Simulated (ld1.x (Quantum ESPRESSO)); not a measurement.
**Sm: PAW pseudisation with Wu–Cohen, scalar-relativistic reference atom.**

Input for ld1.x (Quantum ESPRESSO) 7.5:

```
&input
   title='Sm', zed=62., rel=1, dft='WC', iswitch=3,
   config='[Xe] 4f6 5d0 6s2 6p0',
   nld=4, rlderiv=2.85, eminld=-11.0, emaxld=5.0, deld=0.04
 /
 &inputp
   pseudotype=3, lpaw=.true., tm=.true., lloc=-1, rcloc=1.75,
   nlcc=.true., new_core_ps=.true., rcore=0.55,
   which_augfun='PSQ', rmatch_augfun_nc=.true.,
   file_pseudopw='Sm.UPF', file_wfcaegen='ae.wfc', file_wfcncgen='nc.wfc', file_beta='beta', file_chi='chi', file_wfcusgen='us.wfc'
 /
8
5S  1  0   2.00   0.00  2.40  2.60  0.0
6S  2  0   2.00   0.00  2.40  2.60  0.0
5P  2  1   6.00   0.00  0.60  0.70  0.0
6P  3  1   0.00   0.00  0.60  0.70  0.0
4D  3  2  10.00   0.00  0.90  1.15  0.0
5D  4  2   0.00   0.00  0.90  1.15  0.0
4F  4  3   6.00   0.00  1.15  1.55  0.0
4F  4  3   0.00   2.00  1.15  1.55  0.0
 &test
   configts(1)='4d10 4f6 5s2 5p6 5d0 6s2 6p0'
 /
```

Command:

```bash
ld1.x < Sm.in > Sm.out
```

Output (shortened: banner, matrices, multipoles, cross overlaps and the repeated all-electron block are left out):

```
[... start of the log left out ...]
       Zero norm: self consistency problem; state:  2 (l=  3, j=0.0)
       Zero norm: self consistency problem; state:  3 (l=  0, j=0.0)
       Zero norm: self consistency problem; state:  4 (l=  1, j=0.0)
       Zero norm: self consistency problem; state:  6 (l=  0, j=0.0)
       Zero norm: self consistency problem; state:  1 (l=  2, j=0.0)
       Zero norm: self consistency problem; state:  2 (l=  3, j=0.0)
       Zero norm: self consistency problem; state:  3 (l=  0, j=0.0)
       Zero norm: self consistency problem; state:  4 (l=  1, j=0.0)
       Zero norm: self consistency problem; state:  6 (l=  0, j=0.0)
       Zero norm: self consistency problem; state:  1 (l=  2, j=0.0)
       Zero norm: self consistency problem; state:  2 (l=  3, j=0.0)
       Zero norm: self consistency problem; state:  3 (l=  0, j=0.0)
       Zero norm: self consistency problem; state:  4 (l=  1, j=0.0)
       Zero norm: self consistency problem; state:  6 (l=  0, j=0.0)
       Zero norm: self consistency problem; state:  1 (l=  2, j=0.0)
       Zero norm: self consistency problem; state:  2 (l=  3, j=0.0)
       Zero norm: self consistency problem; state:  3 (l=  0, j=0.0)
       Zero norm: self consistency problem; state:  4 (l=  1, j=0.0)
       Zero norm: self consistency problem; state:  6 (l=  0, j=0.0)
       Zero norm: self consistency problem; state:  1 (l=  2, j=0.0)
       Zero norm: self consistency problem; state:  2 (l=  3, j=0.0)
       Zero norm: self consistency problem; state:  3 (l=  0, j=0.0)
       Zero norm: self consistency problem; state:  4 (l=  1, j=0.0)
       Zero norm: self consistency problem; state:  6 (l=  0, j=0.0)
       Zero norm: self consistency problem; state:  1 (l=  2, j=0.0)
       Zero norm: self consistency problem; state:  2 (l=  3, j=0.0)
       Zero norm: self consistency problem; state:  3 (l=  0, j=0.0)
       Zero norm: self consistency problem; state:  4 (l=  1, j=0.0)
       Zero norm: self consistency problem; state:  6 (l=  0, j=0.0)

 %%%%%%%%%%%%%%%%%%%%%%%%%%%%%%%%%%%%%%%%%%%%%%%%%%%%%%%%%%%%%%%%%%%%%%%%%%%%%%
     Error in routine run_pseudo (1):
     Errors in PS-KS equation
 %%%%%%%%%%%%%%%%%%%%%%%%%%%%%%%%%%%%%%%%%%%%%%%%%%%%%%%%%%%%%%%%%%%%%%%%%%%%%%

     stopping ...
```

The run stopped because the pseudo-atom solver did not find the valence states with the expected number of nodes, which is the usual sign of a ghost state.

The run took about 1.1 s on one core of a shared server CPU.
